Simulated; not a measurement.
All-electron atom: neutral tennessine in [Rn] 5f13 6d10 7s2 7p6 (a chosen configuration; the ground configuration is not known).

All-electron calculation, Dirac Kohn-Sham, LDA (Slater exchange, Perdew-Wang correlation), spin-unpolarised, spherical densities, finite nucleus; open shells are shared between the two j in proportion to 2j + 1; Fermi nuclear charge, rms radius 6.13 fm (estimated from 0.836 A^(1/3) + 0.57 fm). Program: a radial shooting solver on a logarithmic mesh with Libxc functionals.

Energy parts (Ry):
total: -106990.8259
kinetic: 161410.9855
electron-nucleus: -304234.6751
Hartree: 37320.1455
exchange-correlation: -1487.2818

Orbitals (lengths in bohr, moments of r in powers of bohr; <r^-3> diverges for s and p1/2; r(max) is where P^2 peaks; r(90%) holds 90 % of the orbital's charge):
orbital,occ.,eigenvalue (Ry),<r^-3>,r(90%),r(max),small-component weight
1s1/2,2,-15880.13,-,0.0173,0.004641,2.31e-01
2s1/2,2,-3301.892,-,0.0600,0.03166,5.77e-02
2p1/2,2,-3236.010,-,0.0499,0.01978,5.89e-02
2p3/2,4,-2206.321,88030,0.0692,0.03281,4.26e-02
3s1/2,2,-895.6128,-,0.147,0.09204,2.03e-02
3p1/2,2,-859.5987,-,0.139,0.08297,2.06e-02
3p3/2,4,-608.6715,24470,0.174,0.1080,1.57e-02
3d3/2,4,-548.3844,4450,0.154,0.08127,1.56e-02
3d5/2,6,-508.1381,2836,0.162,0.08722,1.47e-02
4s1/2,2,-263.0542,-,0.304,0.2043,8.03e-03
4p1/2,2,-244.5509,-,0.300,0.1979,8.00e-03
4p3/2,4,-171.9428,7325,0.364,0.2433,6.13e-03
4d3/2,4,-142.3259,1316,0.359,0.2293,5.89e-03
4d5/2,6,-131.2267,805.0,0.375,0.2405,5.53e-03
4f5/2,6,-92.49176,222.4,0.355,0.1951,5.18e-03
4f7/2,8,-89.17610,199.4,0.362,0.1998,5.03e-03
5s1/2,2,-72.72862,-,0.583,0.4045,3.14e-03
5p1/2,2,-64.10684,-,0.593,0.4057,3.05e-03
5p3/2,4,-42.47213,2182,0.715,0.4892,2.28e-03
5d3/2,4,-29.69243,360.7,0.760,0.5015,2.03e-03
5d5/2,6,-26.72680,216.1,0.795,0.5239,1.89e-03
5f5/2,5.57143,-11.38600,47.51,0.913,0.5495,1.47e-03
5f7/2,7.42857,-10.69824,41.97,0.934,0.5609,1.42e-03
6s1/2,2,-15.64170,-,1.14,0.7831,1.03e-03
6p1/2,2,-12.25504,-,1.21,0.8117,9.39e-04
6p3/2,4,-7.04121,500.6,1.50,0.9931,6.34e-04
6d3/2,4,-2.88800,62.68,1.84,1.129,4.43e-04
6d5/2,6,-2.38777,35.79,1.97,1.190,3.93e-04
7s1/2,2,-1.95116,-,2.61,1.651,2.20e-04
7p1/2,2,-1.06418,-,3.08,1.836,1.62e-04
7p3/2,4,-0.42007,50.42,4.44,2.467,7.69e-05

The highest occupied level is 7p3/2 at -5.715 eV. Summed over all electrons, <r^2> = 99.62 bohr^2, which gives a Langevin (diamagnetic) susceptibility term of -78.9 x 10^-6 cm^3/mol.

The calculation behind this needed 0.27 s on one thread (processor not recorded).
